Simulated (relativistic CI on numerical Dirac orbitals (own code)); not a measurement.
## Np²⁺: 5f valence photoemission

Computed with this model: Dirac-Coulomb-Breit CI, orbitals from a KLI potential per configuration, QED by a radiative potential, valence Slater integrals scaled by 0.8, multiplet model of photoemission in the sudden approximation; configurations [Rn] 5f5 → [Rn] 5f4; 300 K; Lorentzian 0.14 eV and Gaussian 0.3 eV FWHM. Energies are those of the free ion, without screening or charge transfer. The energies are binding energies and can lie tens of eV above those of solids. S is read from ⟨S²⟩ = S(S + 1).

free ion: ground-state S = 2.29, centroid 18.40 eV. Peaks (eV, height): 17.5 (100), 18.8 (38), 19.3 (33), 20.0 (8), 20.6 (14).

Strongest unbroadened transitions for free ion:

```
Energy (eV)  Relative strength
      17.51              100.0
      17.94               21.6
      18.33                0.9
      18.76               31.4
      18.87                5.6
      19.00                0.8
      19.12                1.4
      19.27                4.2
      19.29                8.9
      19.36               18.1
      19.58                0.6
      19.94                2.8
      19.98                0.8
      20.00                2.3
      20.36                2.9
      20.53                6.2
      20.69                7.1
      20.92                1.2
```
